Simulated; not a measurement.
Results of a calculation; reference values are marked as such.
Nb, 41 electrons, occupied as [Kr] 4d4 4f1 (not the ground configuration). Code: a radial shooting solver on a logarithmic mesh with Libxc functionals. Model: scalar-relativistic Kohn-Sham, SCAN, spin-polarised, spherical densities, finite nucleus; open shells are filled with parallel spins first (spin-orbit coupling, left out, can overturn this in heavy ions); meta-GGA in the generalised Kohn-Sham scheme; Fermi nuclear charge, rms radius 4.324 fm.

Unscreened Slater integrals over Kohn-Sham orbitals (hartree). They are taken over the spin-up orbitals.

integral        value
F0(4f,4f)    0.051117
F2(4f,4f)    0.029347
F4(4f,4f)    0.019853
F6(4f,4f)    0.014783
F0(4f,4d)    0.062896
F2(4f,4d)   0.0018701
F4(4f,4d)  0.00022606
G1(4f,4d)  0.00012493
G3(4f,4d)  6.9174e-05
G5(4f,4d)  4.6774e-05
F0(4f,4p)    0.062902
F2(4f,4p)  0.00075589
G2(4f,4p)  9.3462e-06
G4(4f,4p)  5.9459e-06
F0(4f,4s)    0.062902
G3(4f,4s)  4.1782e-06
F0(4d,4d)     0.45144
F2(4d,4d)     0.22047
F4(4d,4d)     0.14166
F0(4d,4p)     0.53564
F2(4d,4p)     0.24817
G1(4d,4p)     0.30069
G3(4d,4p)     0.18134
F0(4d,4s)     0.55304
G2(4d,4s)     0.20709
F0(4p,4p)     0.68641
F2(4p,4p)     0.36098
F0(4p,4s)     0.72387
G1(4p,4s)     0.49000
F0(4s,4s)     0.76893

Derived for the open shells (J is the average intra-shell exchange parameter used in DFT+U). 4d: Racah B = F2/49 - 5 F4/441 = 0.002893 hartree, C = 35 F4/441 = 0.01124 hartree, C/B = 3.89, F4/F2 = 0.643, J = (F2 + F4)/14 = 0.02587 hartree. 4f: F4/F2 = 0.676, F6/F2 = 0.504, J = (286 F2 + 195 F4 + 250 F6)/6435 = 0.002480 hartree.

The calculation behind this took 0.28 s on one thread (processor not recorded).
